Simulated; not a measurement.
Question: Ionisation ladder of americium, from Am I to Am IV. Each ion is in the ground configuration listed by NIST, and IE = E(next ion) - E(this ion). All-electron calculation, Dirac Kohn-Sham, PBE, spin-unpolarised, spherical densities, finite nucleus; open shells fill j = l - 1/2 first; Fermi nuclear charge, rms radius 5.9048 fm. Program: a radial shooting solver on a logarithmic mesh with Libxc functionals.

| species | configuration | IE, Delta-SCF (eV) | <r> HOMO (bohr) |
|---|---|---|---|
| Am I | [Rn] 5f7 7s2 | ? | 1.43 |
| Am II | [Rn] 5f7 7s1 | 11.832 | 1.39 |
| Am III | [Rn] 5f7 | 21.591 | 1.36 |
| Am IV | [Rn] 5f6 | ? | 1.24 |

Estimate the withheld Delta-SCF values.

Answer: Am I: 6.375 eV (NIST 5.974); Am IV: 37.132 eV (NIST 36.8).

Beside tabulated values, note that spin-unpolarised runs miss the spin-polarisation part of the exchange energy of open shells.

Time and hardware: 5 timed runs behind this took 0.21 to 4 s of wall time each (median 0.23 s), on one thread (processor not recorded).
